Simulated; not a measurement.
Computed with an electronic-structure code on PBE0-D4/def2-TZVP structures; ΔE is electronic, products minus reactants. CCSD(T)/CBS is the MP2 limit (def2-TZVPP, def2-QZVPP) plus CCSD(T) − MP2 in def2-TZVPP, frozen cores. This one scheme is used for every species. DFT in def2-TZVPP. B3LYP here is the variant with VWN-RPA as its local correlation; programs differ in this. Each species was taken in one conformer, which may not be the lowest.

Reaction (cleavage of the Si–B bond): `OB([SiH3])C(F)Cl` + NH₃ → `N[SiH3]` + `OBC(F)Cl`

| level | ΔE (kJ/mol) |
| --- | --- |
| ωB97X-V | -71.4 |
| PBE | -59.1 |
| PBE0 | -65.8 |
| B3LYP | -76.8 |
| SCS-MP2/def2-TZVPP | -80.5 |
| CCSD(T)/def2-TZVPP | -70.5 |
| MP2/def2-QZVPP | -79.2 |
| MP2/CBS(def2) | -79.3 |

(1) What does CCSD(T)/CBS give? (An estimate is asked.)

Largest T1 diagnostic among the species: 0.013.

## Answers

(1) Computed: -71.9 kJ/mol. The listed levels differ from it by 0.5, 12.8, 6.1, -4.9, -8.6, 1.4, -7.3, -7.4 kJ/mol.

The D4 term adds +6.4 kJ/mol with B3LYP and +3.9 kJ/mol with PBE0; it sums over pairs of atoms, weighted by their polarisabilities, and B3LYP, whose exchange is more repulsive, gets the larger term. From PBE to PBE0 (25 % exact exchange), in def2-TZVPP and without D4, ΔE moves by −6.8 kJ/mol. In def2-TZVPP, CCSD(T) changes the Hartree–Fock value by +22.8 kJ/mol (the triples alone add +3.4 kJ/mol) and MP2 changes it by +15.4 kJ/mol.

CCSD(T)/CBS has its own doubt, a few kJ/mol and more with outer-core shells, so smaller differences from it don't rank the levels.

Wall-clock times of runs on species here (4 to 11 atoms): PBE0-D4/def2-TZVPP single point (4 runs), 0.46 to 4.1 s each; PBE0-D4/def2-TZVP vibrational analysis (3 runs), 7.5 s to 2.3 min each; MP2/def2-QZVPP single point (2 runs), 22 to 26 s each; CCSD(T)/def2-TZVPP single point (4 runs), 1.6 s to 4.5 min each. They ran on 2 to 4 threads of various AMD EPYC and Arm Neoverse processors. The hosts were shared, so the times are rough. The program was a development build.
